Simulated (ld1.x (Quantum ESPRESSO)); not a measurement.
The numbers below are computed, except where a source is named.
## Hardness and transferability of assorted potentials

Generated with ld1.x 7.5 (TM, RRKJ, ultrasoft, PAW), atompaw 4.2 or ONCVPSP 4.0.1. The cutoff is in Ry: for ld1.x and atompaw files where the sum of valence levels is converged to 10 mRy in a Bessel basis, for ONCV files where the hardest occupied wave has 1 mHa per electron of residual kinetic energy. The error is the largest all-electron minus pseudo excitation energy over each file’s own four to seven test configurations (ionisations up to +4, promotions, holes and added fractions of an electron), all of which were solved. The labels leave out finer settings (local radius, basis sizes, second energies), which also bear on the numbers. Spin-polarised tests are not counted. The rows are a selection from randomly drawn settings: files with unsolved tests, undetermined cutoffs or missed reference levels are left out.

A true bound ghost makes a file unfit for plane-wave use even where its test errors are small: the radial tests pick states by their node count and pass the ghost by.

| element | potential | cutoff (Ry) | largest error (meV) | bound ghosts |
| --- | --- | --- | --- | --- |
| Be | TM, LDA (PZ), scalar-relativistic, rc 1.75/3.55 (sp), local smoothed, core correction no, reference 2s2 2p0 | 10 | -72 | none |
| Cl | ultrasoft, revPBE, non-relativistic, rc 1.40/1.15/1.15 (spd), local smoothed, core correction yes, reference 3s1 3p6 | 35 | +98 | none |
| Cl | TM, PBE, scalar-relativistic, rc 0.90/1.25 (sp), local s, core correction yes, reference 3s1.75 3p5.25 | 100 | +285 | none |
| Rb | TM, PBEsol, fully relativistic, rc 3.60/4.05/4.20/3.70 (spdf), local s, core correction yes, reference 4d1 5s0 5p0 | 6 | -3.2 | none |
| Tc | TM, LDA (PZ), fully relativistic, rc 1.60/1.25/2.10 (spd), local smoothed, core correction yes, reference 4s2 4p6 4d4 5s0 5p0 | 100 | +411 | none |
| W | TM, revPBE, scalar-relativistic, rc 2.50/3.95/2.65 (spd), local smoothed, core correction yes, reference 5d4 6s2 6p0 | 25 | -218 | none |

Problem. Fill in the row for Re: TM, PBE, fully relativistic, rc 2.30/2.95/2.60 (spd), local s, core correction yes, reference 5d5 6s1.5 6p0.5.

Solution. cutoff 30 Ry, largest error -151 meV, bound ghosts: none.

Problem. Fill in the row for Fr: TM, LDA (PZ), scalar-relativistic, rc 4.20/3.55/4.20 (spd), local s, core correction yes, reference 6p6 6d0 7s1 7p0.

Solution. cutoff 8 Ry, largest error -140 meV, bound ghosts: none.

Problem. Fill in the row for Re: TM, PBEsol, scalar-relativistic, rc 1.95/3.70/2.15 (spd), local d, core correction no, reference 5d5 6s2 6p0.

Solution. cutoff 35 Ry, largest error -27 meV, bound ghosts: s, p.

Timing: 9 timed runs behind this took 0.62 to 3.9 s of wall time each (median 1.9 s), on one thread (processor not recorded).
